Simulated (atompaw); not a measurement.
Before and after: PAW (atompaw) potential for Np

* Element: neptunium
* Generator: atompaw 4.2.0.5
* Type: PAW
* Functional: PBEsol
* Relativity: scalar-relativistic
* Frozen core: [Rn]
* Valence charge: 7
* Reference configuration: 5f4 6d1.5 7s1.5 7p0
* Partial waves: 7s (bound): rc 3.00 bohr; 7s channel at 3.5 Ry: rc 3.00 bohr; 7p (bound, empty): rc 3.00 bohr; 7p channel at 1.45 Ry: rc 3.00 bohr; 6d (bound): rc 3.00 bohr; 6d channel at 3.75 Ry: rc 3.00 bohr; 5f (bound): rc 3.00 bohr; 5f channel at 0.05 Ry: rc 3.00 bohr
* Local potential: troulliermartins scheme with l = 4 at -0.5 Ry, radius 2.30 bohr
* Core correction: smooth core density matched at 2.05 bohr
* Augmentation charge: gaussian compensation charge, radius 2.90 bohr; PAW radius 3.00 bohr; waves and projectors: custom polynom2 7 10 vanderbiltortho

All-electron outer shells of the reference configuration (PBEsol, scalar-relativistic, ld1.x):

```json
{"shell": "6s", "level (eV)": "-49.56", "outermost node (bohr)": "0.76", "outermost maximum (bohr)": "1.32"}
{"shell": "6p", "level (eV)": "-23.60", "outermost node (bohr)": "0.87", "outermost maximum (bohr)": "1.58"}
{"shell": "7s", "level (eV)": "-4.17", "outermost node (bohr)": "1.71", "outermost maximum (bohr)": "3.42"}
{"shell": "5f", "level (eV)": "-3.86", "outermost node (bohr)": "0.43", "outermost maximum (bohr)": "1.02"}
{"shell": "6d", "level (eV)": "-2.05", "outermost node (bohr)": "1.05", "outermost maximum (bohr)": "2.38"}
{"shell": "7p", "level (eV)": "-1.05", "outermost node (bohr)": "2.18", "outermost maximum (bohr)": "4.98"}
```

Change: wave 6d channel at 3.75 Ry: rc 3.00 bohr becomes 6d channel at 3.75 Ry: rc 2.38 bohr.

Cutoffs: the cutoffs (Ry, on a coarse ladder) from which the occupation-weighted sum of valence levels, in a spherical-Bessel basis at the reference potential, stays within 10 and 1 mRy of its value at 400 Ry; they do not see the model core or the augmentation charge, which bear on the density cutoff.

Question: What does the change do?

Answer: The potential gets neither clearly harder nor softer (18 Ry and 40 Ry → 18 Ry and 40 Ry); the bound ghosts move from p, s to d, p, s.

```tsv
quantity	base	changed
cutoff, loose	18 Ry	18 Ry
cutoff, tight	40 Ry	40 Ry
loose cutoff by channel (10 mRy a level)	s 8 Ry, d 10 Ry, f 12 Ry	s 8 Ry, d 6 Ry, f 12 Ry
bound ghosts	s, p	s, p, d
s: phases at 3.02 bohr within 0.05 rad from the reference energy up to (Ry; the scan ends near 5)	4.2	4.2
p: phases at 3.02 bohr within 0.05 rad from the reference energy up to (Ry; the scan ends near 5)	2.0	2.0
d: phases at 3.02 bohr within 0.05 rad from the reference energy up to (Ry; the scan ends near 5)	to the end of the scan	n/a
f: phases at 3.02 bohr within 0.05 rad from the reference energy up to (Ry; the scan ends near 5)	1.2	1.2
lowest overlap eigenvalue by channel	s 0.34, p 0.66, d 0.78, f 1.00	s 0.34, p 0.66, d 1.00, f 1.00
```

 A true bound ghost makes a file unfit for plane-wave use even where its test errors are small: the radial tests pick states by their node count and pass the ghost by. The cutoffs see the waves, projectors and local potential, not the compensation charge or the core.

Time and hardware: two timed runs behind this took 10 s of wall time each, on one thread (processor not recorded).
